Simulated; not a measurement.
Consider the substitution at a C–N bond: `CC(C)[NH][AlH][Cl]` + `[OH][Cd][OH]` → `CC(C)[O][Cd][OH]` + `[NH2][AlH][Cl]`.

Calculated with an electronic-structure code (gas phase, PBE0-D4/def2-TZVP geometries, no zero-point term in ΔE). CBS: MP2 limit from def2 TZ/QZ plus the TZ coupled-cluster correction, frozen cores. Functionals use def2-TZVPP. B3LYP here is the variant with VWN-RPA as its local correlation; programs differ in this. def2 core potentials past Kr. For Cd outer-core shells are correlated without core-valence functions, which leaves a few kJ/mol of doubt a bond. Each species was taken in one conformer, which may not be the lowest.

```tsv
level	ΔE (kcal/mol)	difference from CCSD(T)/CBS
r2SCAN-D4	0.3	-1.7
PBE0-D4	1.7	-0.3
B2PLYP	1.1	-0.9
PBE	1.3	-0.7
B3LYP	0.8	-1.2
HF/def2-TZVPP	0.2	-1.8
MP2/def2-TZVPP	2.3	0.3
HF/CBS(def2)	0.5	-1.5
MP2/CBS(def2)	3.0	1.0
CCSD/CBS(def2)	2.2	0.2
CCSD(T)/CBS	2.0	0
```

Largest T1 diagnostic among the species: 0.017.

In def2-TZVPP, CCSD(T) changes the Hartree–Fock value by +1.1 kcal/mol (the triples alone add −0.1 kcal/mol) and MP2 changes it by +2.1 kcal/mol.

CCSD(T)/CBS has its own doubt, a few kJ/mol and more with outer-core shells, so smaller differences from it don't rank the levels.

Wall times of runs on species here: PBE0-D4/def2-TZVP relaxation (4 runs), 12 to 74 s each. They ran on 2 to 4 threads of AMD EPYC 7R13 or AMD EPYC 9R45 (where recorded), plus one NVIDIA H100 GPU for 2 of the runs. Some shared hosts and GPUs; development build.
